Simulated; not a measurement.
Values are calculated unless marked as measured or tabulated.
Problem. Code: a radial shooting solver on a logarithmic mesh with Libxc functionals. Model: scalar-relativistic Kohn-Sham, PBE, spin-polarised, spherical densities, finite nucleus; open shells are filled with parallel spins first (spin-orbit coupling, left out, can overturn this in heavy ions); Fermi nuclear charge, rms radius of each element as measured or else 0.836 A^(1/3) + 0.57 fm. Each species is in its NIST ground configuration. Rank W+, Hg+, Rn+, Os+, Ta+, Tl+, Re+, Hf+, Po+, Pt+, Bi+, Au+, Ir+, At+, Pb+ by radius at which the density is 0.001 e/bohr^3 (bohr), largest first.

Solution. Hf+ 4.58, Ta+ 4.33, Po+ 4.33, Bi+ 4.32, At+ 4.32, Rn+ 4.27, W+ 4.26, Pb+ 4.22, Re+ 4.18, Os+ 4.13, Ir+ 4.07, Tl+ 3.95, Hg+ 3.89, Pt+ 3.85, Au+ 3.78.

Time and hardware: 30 timed runs behind this took 0.26 to 0.3 s of wall time each (median 0.28 s), on one thread (processor not recorded).
